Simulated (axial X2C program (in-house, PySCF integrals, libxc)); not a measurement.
The numbers below are computed, except where a source is named.
# DbS: input and output of an EOM-EA-CCSD run

Program: an in-house all-electron X2C program for linear molecules (integrals from PySCF).

Input and command:
```json
{"zs": [105, 16], "q": 0, "bas": ["dyall-acv3z", "dyall-av3z"], "r0": 2.3, "eom": "ea", "thr": -2.0, "nmax": 92, "grid": [1, 0.96, 1.045, 0.92, 1.09, 1.15]}
```
```bash
python soeom.py task.json out
```

Keys: zs atomic numbers; q charge; bas basis sets; r0 starting distance in Å; eom kind of EOM run; thr threshold in hartree for freezing inner shells (an s shell follows its p shell); nmax most natural virtual spinors; grid distances as factors.

Output at R = 2.176 Å (near the PBE0 minimum at charge 0 of the determinant lowest at the starting distance; the state shown can have its own minimum elsewhere), reference DbS⁺:

```
two-component X2C + atomic mean field  HF
basis functions 293  fitting functions 1332  grid points 5078
iter        total energy     max residual
   1     -40029.317236184     2.81e+00
   2     -40029.373236640     1.78e-02
   3     -40029.374215358     2.02e-01
   4     -40029.375938566     2.16e-02
   5     -40029.376031676     9.10e-03
   6     -40029.376089226     8.03e-03
   7     -40029.376106230     1.02e-03
   8     -40029.376113214     2.11e-03
   9     -40029.376116042     1.30e-03
  10     -40029.376116973     1.03e-04
  11     -40029.376117369     3.75e-04
  12     -40029.376117462     1.94e-04
  13     -40029.376117476     2.54e-05
  14     -40029.376117478     2.14e-05
  15     -40029.376117479     1.78e-05
  16     -40029.376117479     4.33e-06
  17     -40029.376117479     1.04e-06
converged
one-electron -54789.30215326  Coulomb 15044.13580187  exact exchange -643.46801593  xc functional 0.00000000  nuclear repulsion 408.55593490  atomic mean-field constant -49.29768507
correlated 18  virtual 362  natural virtual 84  E(MP2) -0.504837794  MP2 remainder -0.125330293
iter   CCSD correlation   residual
   1     -0.357821277   2.52e-01
   2     -0.373981282   1.56e-01
   3     -0.380228547   5.94e-02
   4     -0.381014222   2.64e-02
   5     -0.381221054   1.27e-02
   6     -0.381296713   5.66e-03
   7     -0.381306636   2.83e-03
   8     -0.381323931   1.31e-03
   9     -0.381327559   6.88e-04
  10     -0.381324966   3.70e-04
  11     -0.381324870   1.79e-04
  12     -0.381324216   9.08e-05
  13     -0.381323760   5.36e-05
  14     -0.381324185   3.24e-05
  15     -0.381323762   1.84e-05
  16     -0.381323955   9.10e-06
  17     -0.381323849   4.51e-06
  18     -0.381323862   2.61e-06
(T) -0.023731045  T1 0.0401  D1 0.0799  max T2 0.138
EOM-EA-CCSD roots
2*Omega      energy/Eh   energy/eV  one-particle weight
    1      -0.25203232     -6.8581      0.923
    1      -0.19990859     -5.4398      0.933
    1      -0.14315136     -3.8953      0.863
    1      -0.11903355     -3.2391      0.019
    1      -0.10966142     -2.9840      0.041
    3      -0.26841380     -7.3039      0.911
    3      -0.21206152     -5.7705      0.919
    3      -0.14246290     -3.8766      0.005
    3      -0.12522330     -3.4075      0.759
    5      -0.24027148     -6.5381      0.913
    5      -0.12458377     -3.3901      0.002
    7      -0.10293652     -2.8010      0.000
```
T1 in the output is the amplitude norm over the root of the electron number; divide by √2 for the Lee–Taylor value.

Reference electrons by ω block (each with its −ω partner): 1/2: 34, 3/2: 17, 5/2: 7, 7/2: 2. Root energies count from the CCSD energy of the reference. The reference has large amplitudes (orbital relaxation or multireference character). Roots of positive energy are unbound. The reference need not be the lowest state of its species. All roots sought are printed; those with a small one-particle weight need a further excitation, are placed far too high, and may in truth lie low or lowest. Inner shells are frozen, and levels at this size can be off by some tenths of an eV.

Timing: the calculation behind this (2 atoms in its input) took 28 s of wall time on one thread of Arm Neoverse V2. The host was shared with other jobs, which can slow a run.
